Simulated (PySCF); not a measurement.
**The 11-electron isoelectronic series, spin-free X2C**

Calculated with PySCF 2.14 from differences of total energies of unrestricted determinants, without spin-orbit coupling. Each ion has its own even-tempered basis scaled to its charge (16s13p4d4f for the first); frozen: 1s2. Ionisation energies in eV, correlation energies of the ion in mhartree.

```tsv
ion	configuration	UHF	MP2 (outer shells)	CCSD (outer shells)	CCSD(T) (outer shells)	LDA	PBE	PBE0	E_corr MP2	E_corr CCSD(T)	NIST (with spin-orbit, Breit and QED)
Lr⁹²⁺	[Ne] 3s1 (2S)	16275.1	16276.1	16276.1	16276.1	16279.5	16291.0	16287.2	-410.4	-410.8	16200 ± 400 (t)
Rf⁹³⁺	[Ne] 3s1 (2S)	16695.3	16696.3	16696.3	16696.3	16699.7	16711.6	16707.6	-413.1	-413.5	16700 ± 400 (t)
Db⁹⁴⁺	[Ne] 3s1 (2S)	17124.4	17125.4	17125.4	17125.4	17128.9	17141.1	17137.0	-415.9	-416.3	17100 ± 400 (t)
Sg⁹⁵⁺	[Ne] 3s1 (2S)	17562.8	17563.8	17563.8	17563.8	17567.3	17579.8	17575.7	-418.9	-419.2	17500 ± 400 (t)
Bh⁹⁶⁺	[Ne] 3s1 (2S)	18011.4	18012.5	18012.5	18012.5	18015.9	18028.8	18024.6	-421.9	-422.2	18000 ± 400 (t)
Hs⁹⁷⁺	[Ne] 3s1 (2S)	18469.1	18470.1	18470.1	18470.1	18473.5	18486.8	18482.5	-425.1	-425.4	18400 ± 400 (t)
Mt⁹⁸⁺	[Ne] 3s1 (2S)	18937.0	18938.0	18938.0	18938.0	18941.5	18955.2	18950.7	-428.3	-428.5	18900 ± 500 (t)
Ds⁹⁹⁺	[Ne] 3s1 (2S)	19414.0	19415.1	19415.1	19415.1	n/a	n/a	n/a	n/a	-431.8	19400 ± 500 (t)
```

Each ion has its own basis, which adds noise of up to about 0.1 % along the series.

NIST values marked (s) are semi-empirical, (t) theoretical. Open shells are high-spin determinants of the terms that Hund's rules give.
